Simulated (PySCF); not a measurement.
Someone meant to run SCAN/def2-SV(P) (PySCF) on ClHg, doublet, geometry from GFN2-xTB (such geometries of metal compounds can be far from the true shape) (the spin is typed, not shown lowest) (core potentials on Hg).

Input for PySCF:
```python
from pyscf import gto, scf, dft

mol = gto.Mole()
mol.atom = '''
Hg   -0.00000000   -0.00000000
Cl    0.00000000    0.00000000    2.16474986
'''
mol.basis = 'def2-sv(p)'
mol.ecp = {'Hg': 'def2-sv(p)'}
mol.charge = 0
mol.spin = 1
mol.verbose = 4
mol.build()

mf = dft.UKS(mol)
mf.xc = 'scan'
mf.kernel()
```

Output, abridged:

```
Traceback (most recent call last):
  File "input.py", line 13, in <module>
  File "site-packages/pyscf/gto/mole.py", line 2558, in build
  File "site-packages/pyscf/gto/mole.py", line 392, in format_atom
  File "site-packages/pyscf/gto/mole.py", line 4028, in from_zmatrix
ValueError: Zmatrix format error at L1 Cl    0.00000000    0.00000000    2.16474986
```

**Question.** Find the mistake and give the fix.

**Answer.** The z coordinate of atom 1 was lost. The program stops before any SCF cycle: `ValueError: Zmatrix format error at L1 Cl    0.00000000    0.00000000    2.16474986`. Mend: give three coordinates.
```diff
 mol.atom = '''
-Hg   -0.00000000   -0.00000000
-Cl    0.00000000    0.00000000    2.16474986
+    Hg   -0.000000   -0.000000   -0.460009
+    Cl    0.000000    0.000000    2.164750
 '''
```
The mended run converges to -613.61152 Eh.
